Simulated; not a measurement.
H4F4Ga2N2, singlet, at a GFN2-xTB geometry (such geometries of metal compounds can be far from the true shape); CAM-B3LYP/STO-3G.

Input for the program:
Input:
```yaml
crystal:
  periodic: [false, false, false]
  atoms:
    - {symbol: Ga, position_ang: [1.37827249, -0.04472846, -0.00935984]}
    - {symbol: Ga, position_ang: [-1.37827249, 0.04472846, 0.00935984]}
    - {symbol: N, position_ang: [0.04647022, 1.43608524, -0.01979236]}
    - {symbol: H, position_ang: [0.06017003, 2.03189541, -0.84967820]}
    - {symbol: H, position_ang: [0.07205032, 2.05415564, 0.79336359]}
    - {symbol: F, position_ang: [2.25330853, -0.05244563, 1.48518667]}
    - {symbol: F, position_ang: [2.23161052, -0.09310143, -1.51564374]}
    - {symbol: N, position_ang: [-0.04647022, -1.43608524, 0.01979236]}
    - {symbol: H, position_ang: [-0.07205032, -2.05415564, -0.79336359]}
    - {symbol: H, position_ang: [-0.06017003, -2.03189541, 0.84967820]}
    - {symbol: F, position_ang: [-2.23161052, 0.09310143, 1.51564374]}
    - {symbol: F, position_ang: [-2.25330853, 0.05244563, -1.48518667]}
basis:
  gaussian:
    orbitals: STO-3G
hamiltonian:
  xc: cam_b3lyp
```

The log (banner, timings and long lists left out):

```
Functional definition: CAM-B3LYP
873 factors; integrals over basis functions are off by at most 1.1e-4 eV
271 factors; integrals over basis functions are off by at most 7.1e-7 eV
mean field evaluation 1: about -116552.0781 eV, gradient 5.2e2 eV
mean field evaluation 2: about -116886.8728 eV, gradient 2.6e2 eV
mean field evaluation 4: about -117149.8477 eV, gradient 1.6e2 eV
mean field evaluation 8: about -117240.1738 eV, gradient 3.9e-1 eV
mean field evaluation 16: about -117240.1862 eV, gradient 4.6e-3 eV
mean field -117240.18621784 eV, -4308.4973752531 hartree, gradient 2.9e-5 eV, S^2 0.000000; 0 other end points of the search recorded, 0 dependent functions left out
reference -117240.18632302 eV, -4308.4973791183 hartree; 58, 58 occupied and 12, 12 virtual orbitals, 873 factors
Total energy: -117240.18632302 eV, -4308.4973791183 hartree
```
